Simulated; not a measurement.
`F[SiH2]CC[SiH3]` + H₂O → `O[SiH2]F` + `CC[SiH3]` at 400 K and 1 bar (formal hydrolysis of the Si–C bond).

Calculated with an electronic-structure code (gas phase, PBE0-D4/def2-TZVP geometries, no zero-point term in ΔE). CCSD(T)/CBS adds triple-zeta CCSD(T) − MP2 to the extrapolated MP2 energy (def2 sets, frozen cores). This one scheme is used for every species. Each species was taken in one conformer, which may not be the lowest.

```csv
species,CCSD(T)/CBS energy (Eh),H − E (kJ/mol),S (J/(mol·K))
`F[SiH2]CC[SiH3]`,-759.53495,301.7,418.0
H₂O,-76.37941,69.8,198.6
`O[SiH2]F`,-465.96250,110.6,297.0
`CC[SiH3]`,-369.99568,262.4,326.4
```

H − E and S are ideal-gas, rigid-rotor, harmonic terms from PBE0-D4/def2-TZVP, for one conformer and one mirror image of each species. 1 Eh = 2625.50 kJ/mol, R = 8.31446 J/(mol·K).

**Question.** By hand: ΔE, ΔH, ΔS and ΔG.

**Answer.** ΔE = (-465.96250) + (-369.99568) − (-759.53495) − (-76.37941) = -0.04382 Eh = -115.0 kJ/mol. Δ(H − E) = 110.6 + 262.4 − 301.7 − 69.8 = 1.5, so ΔH = -113.5 kJ/mol. ΔS = 297.0 + 326.4 − 418.0 − 198.6 = 6.8 J/(mol·K). ΔG = -113.5 − 400 × (6.8)/1000 = -116.2 kJ/mol.

**Question.** By hand: the equilibrium constant, and the temperature at which ΔG would vanish if ΔH and ΔS stayed fixed.

**Answer.** log₁₀ K = −ΔG/(RT ln 10) = 15.2. ΔH and −TΔS have one sign here, so there is no such temperature.

The number of gas molecules stays the same, so ΔS is small and ΔH decides. A doubt of 5 kJ/mol in ΔE shifts log₁₀ K by 0.7 here. Other conformers and mirror images would add mixing entropy, several J/(mol·K) or more a flexible species. Modes under 60 cm⁻¹, often nearly free rotors, make the harmonic entropy too high. These are equilibria of isolated gas molecules and say nothing of rates. Largest T1 diagnostic: 0.011 (customary marks: 0.02 for closed shells, 0.045 for open ones).

ΔS is within the doubt of such terms, so its sign, and with it that verdict, could turn.

Wall times of runs on species here (3 to 14 atoms): PBE0-D4/def2-TZVP relaxation (4 runs), 0.8 to 16 s each; PBE0-D4/def2-TZVP vibrational analysis (4 runs), 0.8 s to 1.7 min each. They ran on 2 to 4 threads of AMD EPYC 9R45 (where recorded). Some hosts were shared with other jobs. The program was a development build.
